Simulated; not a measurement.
A small benchmark: atomisation enthalpy at 298 K

8 molecules; the atomisation enthalpy at 298 K in kJ/mol, computed less measured. Shapes, held fixed at every level: PBE0-D4/def2-TZVP. Flexible molecules stand in one conformer, not always the lowest. Thermal terms are harmonic and unscaled (PBE0-D4/def2-TZVP); the spin-orbit lowering of the free atoms is taken from their spectra. Programs: an electronic-structure code. Measured values: Active Thermochemical Tables, CRC Handbook of Chemistry and Physics, NIST-JANAF tables.

Levels: A = BHLYP-D4/def2-TZVPP; B = PBE0-D4/def2-TZVPP; C = CCSD/def2-TZVPP.

```json
{"molecule": "H2S (hydrogen sulfide)", "from tabulated heats": "733", "A": "-23", "B": "-13", "C": "-28"}
{"molecule": "SO2 (sulfur dioxide)", "from tabulated heats": "1072", "A": "-174", "B": "-31", "C": "-137"}
{"molecule": "BiCl3 (bismuth trichloride)", "from tabulated heats": "837", "A": "+23", "B": "+93", "C": "-29"}
{"molecule": "CBr3F (tribromofluoromethane)", "from tabulated heats": "1264", "A": "-141", "B": "+16", "C": "-124"}
{"molecule": "CBrCl2F (bromodichlorofluoromethane)", "from tabulated heats": "1391", "A": "-142", "B": "+21", "C": "-132"}
{"molecule": "S8 (cyclooctasulfur)", "from tabulated heats": "2115", "A": "-206", "B": "+97", "C": "-336"}
{"molecule": "C3H6 (cyclopropane)", "from tabulated heats": "3405", "A": "-81", "B": "+31", "C": "-123"}
{"molecule": "C2H6OS (dimethyl sulfoxide)", "from tabulated heats": "3419", "A": "-138", "B": "+5", "C": "-173"}
```

Task: Which level does best on this set, which worst, and which err to one side?

Result: 
```tsv
level	kind	mean error	mean absolute error	worst case
BHLYP-D4/def2-TZVPP	global hybrid	-110.2	116.0	S8
PBE0-D4/def2-TZVPP	global hybrid	+27.4	38.4	S8
CCSD/def2-TZVPP	coupled cluster or CI	-135.2	135.2	S8
```

On this set PBE0-D4/def2-TZVPP has the smallest mean absolute error and CCSD/def2-TZVPP the largest. BHLYP-D4/def2-TZVPP is too low in 7 of 8; PBE0-D4/def2-TZVPP is too high in 6 of 8; CCSD/def2-TZVPP is too low in 8 of 8. The heats of BiCl3 come from older tables and can be uncertain by 10 kJ/mol or more. The molecules' own spin-orbit binding is left out, so errors for heavy halides read too negative. Heats of the atoms come from ATcT where it has them. Correlated wave functions converge slowly with the basis. CCSD also lacks the triples, which bind further. For atoms past krypton def2 sets carry core potentials with scalar relativity. Relativity is left out for Br. Outer-core shells of Bi, Br are correlated, in sets that cover them unevenly. The set is small.

Time and hardware: 32 timed runs behind this (inputs of 3 to 10 atoms) needed 0.25 s to 3.2 min of wall time each (median 6.8 s), on 2 to 4 threads of various AMD EPYC and Arm Neoverse processors (where recorded), plus one NVIDIA H100 GPU for 4 of the runs. Of these: PBE0-D4/def2-TZVPP single point (8 runs), 0.25 to 13 s each on 2 to 4 threads, plus one NVIDIA H100 GPU for one of the runs; BHLYP-D4/def2-TZVPP single point (8 runs), 0.91 to 75 s each on 2 to 4 threads, plus one NVIDIA H100 GPU for one of the runs; PBE0-D4/def2-TZVP vibrational analysis (8 runs), 2.9 s to 2 min each on 2 to 4 threads, plus one NVIDIA H100 GPU for one of the runs. The times give a sense of scale, and aren't a controlled comparison. Some hosts and some GPUs were shared with other jobs. The program was a development build.
